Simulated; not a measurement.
The numbers below are computed, except where a source is named.
Neutral hassium, 108 electrons, occupied as [Rn] 5f14 6d4 7s2 7p2 (not the ground configuration). Level of theory: Dirac Kohn-Sham, BP86, spin-unpolarised, spherical densities, finite nucleus; open shells are shared between the two j in proportion to 2j + 1; Fermi nuclear charge, rms radius 5.97 fm (estimated from 0.836 A^(1/3) + 0.57 fm) (a radial shooting solver on a logarithmic mesh with Libxc functionals). Some entries of the table are withheld. Estimate them.

| orbital | occ. | eigenvalue (hartree) | <r^2> (bohr^2) |
|---|---|---|---|
| 1s1/2 | 2 | -6375.839 | (1) |
| 2s1/2 | 2 | -1272.715 | 0.002289 |
| 2p1/2 | 2 | -1237.918 | 0.001497 |
| 2p3/2 | 4 | -913.2566 | 0.002647 |
| 3s1/2 | 2 | -337.4042 | 0.01503 |
| 3p1/2 | 2 | (2) | 0.01319 |
| 3p3/2 | 4 | (3) | 0.01916 |
| 3d3/2 | 4 | -216.2717 | 0.01408 |
| 3d5/2 | 6 | -202.3682 | 0.01562 |
| 4s1/2 | 2 | -94.30337 | 0.06781 |
| 4p1/2 | 2 | -86.16790 | 0.06607 |
| 4p3/2 | 4 | -64.33278 | 0.09053 |
| 4d3/2 | 4 | (4) | (5) |
| 4d5/2 | 6 | (6) | (7) |
| 4f5/2 | 6 | -31.22034 | 0.08149 |
| 4f7/2 | 8 | -30.16050 | 0.08465 |
| 5s1/2 | 2 | -23.54518 | 0.2668 |
| 5p1/2 | 2 | -19.99463 | 0.2789 |
| 5p3/2 | 4 | -13.94384 | 0.3808 |
| 5d3/2 | 4 | -8.76190 | 0.4395 |
| 5d5/2 | 6 | -7.88874 | 0.4776 |
| 6s1/2 | 2 | -4.08169 | 1.175 |
| 6p1/2 | 2 | -2.88439 | 1.377 |
| 5f5/2 | 6 | (8) | 0.7365 |
| 5f7/2 | 8 | (9) | 0.7758 |
| 6p3/2 | 4 | -1.75020 | 2.046 |
| 6d3/2 | 1.6 | -0.43857 | 3.938 |
| 7s1/2 | 2 | -0.42480 | 7.594 |
| 6d5/2 | 2.4 | -0.35552 | 4.558 |
| 7p1/2 | 0.666667 | -0.19411 | 12.05 |
| 7p3/2 | 1.33333 | -0.09964 | 21.03 |

Answer. 
(1) 1s1/2 <r^2> (bohr^2): 0.0001601
(2) 3p1/2 eigenvalue (hartree): -320.5590
(3) 3p3/2 eigenvalue (hartree): -242.7341
(4) 4d3/2 eigenvalue (hartree): -51.61163
(5) 4d3/2 <r^2> (bohr^2): 0.08657
(6) 4d5/2 eigenvalue (hartree): -47.95064
(7) 4d5/2 <r^2> (bohr^2): 0.09368
(8) 5f5/2 eigenvalue (hartree): -1.91622
(9) 5f7/2 eigenvalue (hartree): -1.75091

Timing: the calculation behind this took 0.25 s (wall time) on one thread (processor not recorded).
